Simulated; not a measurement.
Neutral europium, 63 electrons, occupied as [Xe] 4f7 6s2.

Calculated with a radial shooting solver on a logarithmic mesh with Libxc functionals: scalar-relativistic Kohn-Sham, exchange-only r2SCAN, spin-polarised, spherical densities, finite nucleus; open shells are filled with parallel spins first (spin-orbit coupling, left out, can overturn this in heavy ions); meta-GGA in the generalised Kohn-Sham scheme; Fermi nuclear charge, rms radius 5.1115 fm.

Energy parts (Ry):
total: -21682.5449
kinetic: 23234.2576
electron-nucleus: -52863.9982
Hartree: 8425.8853
exchange: -478.6896

Orbitals (lengths in bohr, moments of r in powers of bohr; <r^-3> diverges for s and p1/2; r(90%) holds 90 % of the orbital's charge):
| orbital | occ. | eigenvalue (Ry) | <r^4> | <r^-3> | <1/r> | r(90%) |
|---|---|---|---|---|---|---|
| 1s up | 1 | -3560.016 | 1.227e-06 | - | 70.21 | 0.0404 |
| 1s down | 1 | -3560.016 | 1.227e-06 | - | 70.21 | 0.0404 |
| 2s down | 1 | -586.0810 | 0.0001962 | - | 16.29 | 0.147 |
| 2s up | 1 | -586.0791 | 0.0001963 | - | 16.29 | 0.147 |
| 2p down | 3 | -521.9090 | 0.0001462 | 10780 | 15.23 | 0.137 |
| 2p up | 3 | -521.9085 | 0.0001462 | 10780 | 15.23 | 0.137 |
| 3s up | 1 | -129.5455 | 0.007623 | - | 5.978 | 0.365 |
| 3s down | 1 | -129.3220 | 0.007586 | - | 5.986 | 0.365 |
| 3p up | 3 | -109.4567 | 0.008006 | 2252 | 5.620 | 0.371 |
| 3p down | 3 | -109.2327 | 0.007959 | 2259 | 5.628 | 0.370 |
| 3d up | 5 | -82.57490 | 0.006461 | 303.4 | 5.324 | 0.352 |
| 3d down | 5 | -82.40055 | 0.006404 | 304.4 | 5.331 | 0.352 |
| 4s up | 1 | -26.16794 | 0.1908 | - | 2.499 | 0.813 |
| 4s down | 1 | -25.58746 | 0.1904 | - | 2.499 | 0.813 |
| 4p up | 3 | -19.52059 | 0.2505 | 493.1 | 2.300 | 0.872 |
| 4p down | 3 | -18.93430 | 0.2504 | 492.9 | 2.300 | 0.871 |
| 4d up | 5 | -10.21633 | 0.4050 | 55.53 | 2.021 | 0.984 |
| 4d down | 5 | -9.62148 | 0.4111 | 55.45 | 2.019 | 0.985 |
| 5s up | 1 | -3.44377 | 6.739 | - | 0.9606 | 1.98 |
| 5s down | 1 | -3.12304 | 7.708 | - | 0.9255 | 2.05 |
| 5p up | 3 | -1.84037 | 13.67 | 66.05 | 0.8114 | 2.36 |
| 5p down | 3 | -1.60867 | 16.36 | 58.16 | 0.7748 | 2.46 |
| 4f up | 7 | -0.26023 | 5.269 | 6.922 | 1.427 | 1.64 |
| 6s up | 1 | -0.24153 | 750.6 | - | 0.2844 | 6.48 |
| 6s down | 1 | -0.21158 | 1026 | - | 0.2620 | 7.01 |

The highest occupied level is 6s down at -2.879 eV. For comparison, the ionisation energy in NIST's Atomic Spectra Database is 5.670 eV (measured). In exact Kohn-Sham theory the highest level is minus the ionisation energy, but local and semilocal functionals leave it too shallow, through self-interaction and a potential that decays too fast; potentials with the right tail come closer. The density falls to 0.001 e/bohr^3 at r = 5.35 bohr. Summed over all electrons, <r^2> = 87.80 bohr^2, which gives a Langevin (diamagnetic) susceptibility term of -69.5 x 10^-6 cm^3/mol.

Timing: the run behind this needed 0.23 s (wall time) on one thread (processor not recorded).
